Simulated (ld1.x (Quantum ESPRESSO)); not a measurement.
## mendelevium (Md) RRKJ: all-electron and pseudo phase curves

Md (Z = 101), norm-conserving RRKJ (Kleinman–Bylander form), made with ld1.x (Quantum ESPRESSO) 7.5 (LDA (PZ), scalar-relativistic). Core [Xe] 4f14 5d10, reference 5f13 6s2 6p6 6d0 7s2 7p0. Waves: 6p (bound): rc 2.65 bohr; 6d (bound, empty): rc 2.85 bohr; 5f (bound): rc 0.90 bohr; 6s (bound): rc 1.85 bohr. Local part: the s channel. Core correction: a·sin(br)/r model core inside 0.80 bohr.

Occupied shells without a wave of their own: 7s. They enter only through the test configuration that unscreens the potential, and ld1.x also counts them in the model core charge.

The phase is arctan(r·u′/u) with u = r·R(r), unwrapped; energies in Ry, scanned from -7 to 5 Ry. A pole is an energy at which the radial function vanishes at the test radius. The pseudo phase is shifted by a multiple of π to meet the all-electron one at the reference energy, and phase errors are pseudo minus all-electron; the curves can meet again beyond the range given. Levels narrower than the energy grid can be missing from the lists of poles.

| channel | radius (bohr) | reference energy (Ry) | poles, all-electron | poles, pseudo | unbroken range about the reference energy with phases within 0.05 rad | phase error 1 Ry above the reference energy (rad) |
| --- | --- | --- | --- | --- | --- | --- |
| s | 3.09 | -4.58 | -4.57, 1.57 | -4.57, 0.91 | below -1.0 | -0.000 |
| p | 3.09 | -1.87 | -1.77, 3.37 | -1.77, 2.83 | below 0.2 | -0.004 |
| d | 3.09 | -0.04 | 0.81 | 0.81 | below 2.6 | -0.001 |
| f | 3.09 | -0.41 | -0.38, 3.60 | -0.38, 3.48 | below 1.3 | -0.005 |

The potential misses its own reference levels by up to 0.9 eV. ld1.x takes every shell without a wave as core, so the model core holds the 7s electrons as well and exchange and correlation see them twice. This cancels in the reference configuration, but the file is broken for other ones, and its errors say nothing about a proper core correction.

Phases in the d channel:

```csv
E (Ry),all-electron,pseudo
-7.00,1.448,1.448
-6.74,1.445,1.445
-6.48,1.443,1.443
-6.22,1.440,1.440
-5.96,1.437,1.437
-5.70,1.434,1.434
-5.44,1.431,1.431
-5.18,1.427,1.427
-4.92,1.423,1.423
-4.66,1.419,1.419
-4.40,1.415,1.415
-4.14,1.409,1.409
-3.88,1.404,1.404
-3.62,1.398,1.398
-3.36,1.391,1.391
-3.10,1.383,1.383
-2.84,1.374,1.374
-2.58,1.363,1.363
-2.32,1.351,1.351
-2.06,1.335,1.335
-1.80,1.317,1.317
-1.54,1.292,1.292
-1.28,1.259,1.259
-1.02,1.210,1.210
-0.76,1.131,1.131
-0.50,0.974,0.974
-0.24,0.550,0.549
0.02,-0.576,-0.576
0.28,-1.237,-1.238
0.54,-1.459,-1.459
0.80,-1.567,-1.568
1.06,-1.638,-1.639
1.32,-1.696,-1.698
1.58,-1.752,-1.756
1.84,-1.817,-1.822
2.10,-1.901,-1.912
2.36,-2.033,-2.056
2.62,-2.278,-2.338
2.88,-2.811,-2.969
3.14,-3.617,-3.774
3.40,-4.106,-4.189
3.66,-4.329,-4.378
3.92,-4.447,-4.482
4.18,-4.520,-4.547
4.44,-4.569,-4.593
4.70,-4.606,-4.628
4.96,-4.635,-4.656
```

Run time: the calculation behind this needed 4.1 s of wall time on one thread (processor not recorded).
